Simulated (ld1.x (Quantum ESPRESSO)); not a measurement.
## Transferability test, TM potential for H

| Quantity | Value |
| --- | --- |
| Element | hydrogen (H) |
| Generator | ld1.x (Quantum ESPRESSO) 7.5 |
| Type | norm-conserving Troullier–Martins (Kleinman–Bylander form) |
| Functional | LDA (PZ) |
| Relativity | scalar-relativistic |
| Frozen core | none |
| Valence charge | 1 |
| Reference configuration | 1s1 |
| Partial waves | 2p channel at 0.15 Ry: rc 1.50 bohr; 1s (bound): rc 1.45 bohr |
| Local potential | the s channel |
| Core correction | none |

Energies are relative to the spin-unpolarised reference configuration 1s1; without spin polarisation the order of configurations can differ from experiment. Spin-polarised rows fill each open shell by Hund’s rule, majority spin first.

```csv
valence configuration,charge,ΔE all-electron (eV),error AE − PS (meV)
1s0.5,+0.5,4.645,+2.7
1s1 (spin-polarised),0,-0.897,-8.0
1s0.5 (spin-polarised),+0.5,4.258,-2.7
```

Levels in the configuration 1s0.5:

```json
{"level": "1s", "all-electron (eV)": "-12.336", "pseudo (eV)": "-12.320"}
```

Timing: the run behind this needed 0.37 s (wall time) on one thread (processor not recorded).
